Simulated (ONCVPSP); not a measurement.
## What the settings do to the ONCV potential of actinium (Ac)

Base potential:

* Element: Ac
* Generator: ONCVPSP 4.0.1
* Type: optimised norm-conserving Vanderbilt (ONCV)
* Functional: PBE
* Relativity: scalar-relativistic
* Frozen core: [Xe] 4f14
* Valence charge: 21
* Reference configuration: 5d10 6s2 6p6 6d1 7s2
* Partial waves: 6s+7s: rc 2.75 bohr, ncon 4, nbas 8, qcut 4.1 1/bohr, 3 projectors, debl 1.3 Ha; 6p: rc 3.00 bohr, ncon 4, nbas 7, qcut 5.8 1/bohr, 1 projector; 5d+6d: rc 1.65 bohr, ncon 5, nbas 9, qcut 9.5 1/bohr, 2 projectors; f scattering state at 0.21 Ha: rc 3.15 bohr, ncon 3, nbas 7, qcut 3.8 1/bohr, 2 projectors, debl 3.3 Ha
* Local potential: polynomial inside 1.65 bohr (lpopt 1, dvloc0 0 Ha)
* Core correction: Teter function, fcfact 5, rcfact 1.2

In the f channel the program set the typed energies aside and used 0.001, 3.301 Ha.

Cutoffs, loose and tight: the cutoffs (Ha) at which the residual kinetic energy of the hardest occupied pseudo-wave falls to 1 and 0.1 mHa per electron. They do not see the model core or the augmentation charge, which bear on the density cutoff. Test errors are all-electron minus pseudo excitation energies from the reference, over the configurations 5d10 6s2 6p6 6d1 7s1; 5d10 6s2 6p6 6d1 7s0; 5d10 6s2 6p6 6d0 7s0; 5d10 6s2 6p6 6d2 7s0. A dash means not determined; rows that change the core or the reference have their own tests. The largest error is taken over the tests solved by every variant that gives reliable tests at all: 5d10 6s2 6p6 6d1 7s0; 5d10 6s2 6p6 6d1 7s1; 5d10 6s2 6p6 6d2 7s0.

```csv
change,outcome,"cutoff, loose","cutoff, tight",bound ghosts,GHOST(+) flags above zero,largest test error (meV)
base,"generated, projector energies reset by the program",35 Ha,40 Ha,none,"s, f",-11
"local potential polynomial inside 1.65 bohr (lpopt 1, dvloc0 -2 Ha)","generated, projector energies reset by the program",35 Ha,40 Ha,none,"s, f",-11
"local potential polynomial inside 1.65 bohr (lpopt 1, dvloc0 -0.5 Ha)","generated, projector energies reset by the program",35 Ha,40 Ha,none,"s, f",-11
"local potential polynomial inside 1.65 bohr (lpopt 1, dvloc0 1 Ha)","generated, projector energies reset by the program",35 Ha,40 Ha,none,"s, f",-11
"local potential polynomial inside 1.65 bohr (lpopt 1, dvloc0 2 Ha)","generated, projector energies reset by the program",35 Ha,40 Ha,none,s,-11
"local potential polynomial inside 1.65 bohr (lpopt 1, dvloc0 3.5 Ha)","generated, projector energies reset by the program",35 Ha,40 Ha,none,s,-11
"local potential polynomial inside 1.65 bohr (lpopt 1, dvloc0 5 Ha)","generated, projector energies reset by the program",35 Ha,40 Ha,none,s,-11
"local potential polynomial inside 1.65 bohr (lpopt 1, dvloc0 6.5 Ha)","generated, projector energies reset by the program",35 Ha,40 Ha,none,s,-11
"local potential polynomial inside 1.65 bohr (lpopt 1, dvloc0 8 Ha)","generated, projector energies reset by the program",35 Ha,40 Ha,none,s,-11
"local potential polynomial inside 1.65 bohr (lpopt 1, dvloc0 9.5 Ha)","generated, projector energies reset by the program",35 Ha,40 Ha,none,none,-11
```

Reading the sweep of the dvloc0 (base included, trends over the rows without a ghost): The loose cutoff stays near 35 Ha.

Timing: 10 timed runs behind this took 6.4 to 6.9 s of wall time each (median 6.6 s), on one thread (processor not recorded).
